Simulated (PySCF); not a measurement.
**Computed spin Hamiltonian**

C₅H₇Si (doublet state).
SMILES with atom numbers: `[CH3:1][Si@H:2]1[CH:3]=[C:4][CH:5]=[CH:6]1` (hydrogens: H7, H8, H9 on C1; H10 on Si2; H11 on C3; H12 on C5; H13 on C6)

Computed with PySCF 2.14.0, UKS B3LYP, pcH-1 on C H Si, non-relativistic, mean-field spin-orbit, GIAO. Isolated species at its GFN2-xTB geometry, gas phase. Couplings are sensitive to structure, and on GFN2-xTB geometries they can be far from those on DFT ones. No stability test was run, so a lower SCF solution isn't excluded.

```
g1, g2, g3                      : 2.00158, 2.00206, 2.00222
g_iso                           : 2.00195
Form of g                       : rhombic: the two nearest values differ by 25 % of g3 − g1
⟨S²⟩                            : 0.7597 (exact 0.7500)
HOMO–LUMO gap, α and β orbitals : 4.53, 4.12 eV
```

Isotropic coupling and dipolar principal values T1 to T3, in MHz; ρ(0) is the spin density at the nucleus:

```json
{"atom": "C1", "isotope": "13C", "a_iso": "4.1", "of which spin–orbit": "0.0", "T1": "-1.1", "T2": "-0.9", "T3": "2.0", "Mulliken spin population": "0.00", "ρ(0) (bohr⁻³)": "0.0037"}
{"atom": "Si2", "isotope": "29Si", "a_iso": "-106.2", "of which spin–orbit": "0.2", "T1": "-26.3", "T2": "12.9", "T3": "13.4", "Mulliken spin population": "0.12", "ρ(0) (bohr⁻³)": "0.1197"}
{"atom": "C3", "isotope": "13C", "a_iso": "-9.9", "of which spin–orbit": "0.0", "T1": "-22.1", "T2": "-0.1", "T3": "22.2", "Mulliken spin population": "-0.12", "ρ(0) (bohr⁻³)": "-0.0088"}
{"atom": "C4", "isotope": "13C", "a_iso": "356.7", "of which spin–orbit": "-0.1", "T1": "-75.5", "T2": "-56.4", "T3": "131.9", "Mulliken spin population": "0.93", "ρ(0) (bohr⁻³)": "0.3174"}
{"atom": "C5", "isotope": "13C", "a_iso": "48.9", "of which spin–orbit": "0.0", "T1": "-10.5", "T2": "-4.3", "T3": "14.8", "Mulliken spin population": "-0.03", "ρ(0) (bohr⁻³)": "0.0435"}
{"atom": "C6", "isotope": "13C", "a_iso": "38.1", "of which spin–orbit": "0.0", "T1": "-4.7", "T2": "1.1", "T3": "3.6", "Mulliken spin population": "0.05", "ρ(0) (bohr⁻³)": "0.0339"}
{"atom": "H7", "isotope": "1H", "a_iso": "9.6", "of which spin–orbit": "0.0", "T1": "-1.1", "T2": "-0.3", "T3": "1.4", "Mulliken spin population": "0.00", "ρ(0) (bohr⁻³)": "0.0022"}
{"atom": "H8", "isotope": "1H", "a_iso": "-0.1", "of which spin–orbit": "0.0", "T1": "-1.2", "T2": "-0.8", "T3": "2.0", "Mulliken spin population": "0.00", "ρ(0) (bohr⁻³)": "0.0000"}
{"atom": "H9", "isotope": "1H", "a_iso": "0.1", "of which spin–orbit": "0.0", "T1": "-1.4", "T2": "-0.6", "T3": "2.1", "Mulliken spin population": "0.00", "ρ(0) (bohr⁻³)": "0.0000"}
{"atom": "H10", "isotope": "1H", "a_iso": "10.3", "of which spin–orbit": "0.0", "T1": "-2.0", "T2": "-0.9", "T3": "2.9", "Mulliken spin population": "0.01", "ρ(0) (bohr⁻³)": "0.0023"}
{"atom": "H11", "isotope": "1H", "a_iso": "81.5", "of which spin–orbit": "0.0", "T1": "-7.1", "T2": "-5.2", "T3": "12.3", "Mulliken spin population": "0.03", "ρ(0) (bohr⁻³)": "0.0182"}
{"atom": "H12", "isotope": "1H", "a_iso": "18.2", "of which spin–orbit": "0.0", "T1": "-6.7", "T2": "-5.3", "T3": "12.0", "Mulliken spin population": "0.01", "ρ(0) (bohr⁻³)": "0.0041"}
{"atom": "H13", "isotope": "1H", "a_iso": "6.9", "of which spin–orbit": "0.0", "T1": "-2.7", "T2": "-2.1", "T3": "4.8", "Mulliken spin population": "0.01", "ρ(0) (bohr⁻³)": "0.0015"}
```

Largest spin populations (Mulliken): C4 (+0.93), C3 (-0.12) and Si2 (+0.12). C4 is the only atom above +0.15.

Axes: g1 points within 10° of the C3–H11 bond.

Under fast tumbling the dipolar parts average out, and these isotropic splittings remain: 1 × 1H (H11, I = 1/2, 2 lines) with 2.91 mT, 1 × 1H (H12, I = 1/2, 2 lines) with 0.65 mT, 1 × 1H (H10, I = 1/2, 2 lines) with 0.37 mT, 1 × 1H (H13, I = 1/2, 2 lines) with 0.24 mT and 3 × 1H (H7/H8/H9, I = 1/2, 4 lines) with 0.11 mT.

Nuclei that the bonding pattern makes equivalent are averaged, as if the motion that swaps them (rotation, inversion, ring flip) were fast. The three 1H nuclei of mean +3.2 MHz run from -0.1 to 9.6 MHz in the frozen geometry.

The 13C coupling of C4 (356.7 MHz) shows only in satellite lines or after enrichment, since that isotope makes up about 1.07 % of natural carbon.

The 29Si coupling of Si2 (-106.2 MHz) shows only in satellite lines or after enrichment, since that isotope makes up about 4.7 % of natural silicon.

The PySCF run behind this (13 atoms in its input) needed 31 s of wall time on one thread of Intel Xeon 6975P-C, with a peak memory of 0.89 GiB. The host was shared with other jobs.
